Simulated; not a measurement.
**A geometry optimisation of CAl2O2 with PBE0-D3(BJ)/def2-SVP**

The starting geometry of this gas-phase singlet was optimised with GFN2-xTB.

```xyz
5

C    -2.1074   -0.1837   -1.4899
Al    2.1384    0.8344    1.4328
Al   -1.1589    0.1115    1.2771
O    -1.3733    0.0052   -0.6034
O     0.4982    0.4765    1.3953
```

Q: Predict what becomes of its bonds when it is optimised with PBE0-D3(BJ)/def2-SVP.

A: It falls apart into Al2O + CO. Contacts that open: Al3–O4 (1.90 → 3.68 Å).

The energy falls by 1.20 eV over 21 steps:

| step | E − E(last) (eV) |
| --- | --- |
| 1 | 1.196 |
| 3 | 0.414 |
| 5 | 0.047 |
| 8 | 0.005 |
| 10 | 0.003 |
| 12 | 0.002 |
| 14 | 0.001 |
| 17 | 0.000 |
| 19 | 0.000 |
| 21 | 0.000 |

Final geometry (Å):

| atom | x (Å) | y (Å) | z (Å) |
| --- | --- | --- | --- |
| C | -1.8718 | -0.1537 | -2.0821 |
| Al | 1.8484 | 0.7513 | 0.8189 |
| Al | -1.0475 | 0.1775 | 2.5775 |
| O | -1.3775 | -0.0076 | -1.0780 |
| O | 0.4455 | 0.4765 | 1.7756 |

No frequencies were run, so the end isn't proven a minimum. Run with an electronic-structure code, 100 s on 1 thread of Intel(R) Xeon(R) Processor @ 2.50GHz (Skylake/Cascade Lake) (shared host).
